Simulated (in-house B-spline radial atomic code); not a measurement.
RPA and G0W0 for Mc IV (Mc3+), [Rn] 5f14 6d10 7s2, as one setting changes: the highest l of the empty states. Start: r2SCAN. A dash marks a level of low quasi-particle weight. Computed with an all-electron radial atomic-structure program (B-spline basis): all electrons, scalar-relativistic (spin-free one-electron X2C), finite nucleus, each spin shell either full or empty, empty states to the listed l with an (l + 1/2)⁻⁴ tail; G0W0 by contour deformation at full frequency.

The configuration is carried over from the isoelectronic series.

Without the two-electron picture change, the correlation of inner shells comes somewhat too large for so heavy an element.

```json
{"highest l of the empty states": "5", "RPA summed (Eh)": "-9.1806", "RPA extrapolated (Eh)": "-11.156", "G0W0 level (eV)": "7s -48.93"}
{"highest l of the empty states": "6", "RPA summed (Eh)": "?", "RPA extrapolated (Eh)": "?", "G0W0 level (eV)": "?"}
{"highest l of the empty states": "7", "RPA summed (Eh)": "-10.319", "RPA extrapolated (Eh)": "-11.142", "G0W0 level (eV)": "7s -48.92"}
{"highest l of the empty states": "8", "RPA summed (Eh)": "-10.552", "RPA extrapolated (Eh)": "-11.107", "G0W0 level (eV)": "7s -48.91"}
{"highest l of the empty states": "9", "RPA summed (Eh)": "-10.692", "RPA extrapolated (Eh)": "-11.068", "G0W0 level (eV)": "7s -48.91"}
{"highest l of the empty states": "10", "RPA summed (Eh)": "?", "RPA extrapolated (Eh)": "?", "G0W0 level (eV)": "?"}
{"highest l of the empty states": "11", "RPA summed (Eh)": "-10.833", "RPA extrapolated (Eh)": "-11.019", "G0W0 level (eV)": "7s -48.90"}
```

Question: What belongs in the row for 6?

Answer: RPA summed (Eh): -9.9158; RPA extrapolated (Eh): -11.178; G0W0 level (eV): 7s -48.93.

Question: What belongs in the row for 10?

Answer: RPA summed (Eh): -10.778; RPA extrapolated (Eh): -11.04; G0W0 level (eV): 7s -48.90.

Time and hardware: 7 timed runs behind this took 7.1 to 14 s of wall time each (median 10 s), on one thread (processor not recorded).
